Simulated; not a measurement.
Problem. Isoelectronic series with 30 electrons, each ion in its NIST ground configuration. Method: Dirac Kohn-Sham, PBE, spin-unpolarised, spherical densities, finite nucleus; Fermi nuclear charge, rms radius of each element as measured or else 0.836 A^(1/3) + 0.57 fm; computed with a radial shooting solver on a logarithmic mesh with Libxc functionals. Total energies (hartree) and orbital eigenvalues (hartree):

ion    configuration  E (hartree)      4s1/2      3d5/2      3d3/2      3p3/2
Zn     [Ar] 3d10 4s2  -1796.07534   -0.21970   -0.36742   -0.38052   -3.02734
Br5+   [Ar] 3d10 4s2  -2600.17252   -2.97757   -5.02380   -5.06429   -8.88973
Zr10+  [Ar] 3d10 4s2  -3568.55983   -7.58760  -12.85896  -12.95340  -17.98613
Rh15+  [Ar] 3d10 4s2  -4703.93561  -13.92010  -23.58947  -23.77744  -30.02348
Sn20+  [Ar] 3d10 4s2  -6010.30127  -21.97029  -37.14674  -37.48349  -44.94990
Cs25+  [Ar] 3d10 4s2   -7492.6497  -31.76490  -53.50380  -54.06296  -62.75998
Tb35+  [Ar] 3d10 4s2  -11010.6496  -56.77847  -94.57525  -95.88816  -107.0901
Yb40+  [Ar] 3d10 4s2  -13062.1059  -72.12895  -119.2829  -121.1787  -133.6610
Re45+  [Ar] 3d10 4s2  -15321.8930  -89.48960  -146.7721  -149.4279  -163.2131
Hg50+  [Ar] 3d10 4s2  -17802.3842  -108.9688  -177.0455  -180.6724  -195.7858
At55+  [Ar] 3d10 4s2  -20518.7751  -130.6988  -210.1063  -214.9532  -231.4228
Th60+  [Ar] 3d10 4s2  -23488.9717  -154.8376  -245.9590  -252.3164  -270.1728

Estimate the row of Nd30+ ([Ar] 3d10 4s2).

Solution. E (hartree) -9157.0265; 4s1/2 -43.34810; 3d5/2 -72.64840; 3d3/2 -73.52488; 3p3/2 -83.46602.

Run times: 13 timed runs behind this took 0.09 to 0.11 s of wall time each (median 0.09 s), on one thread (processor not recorded).
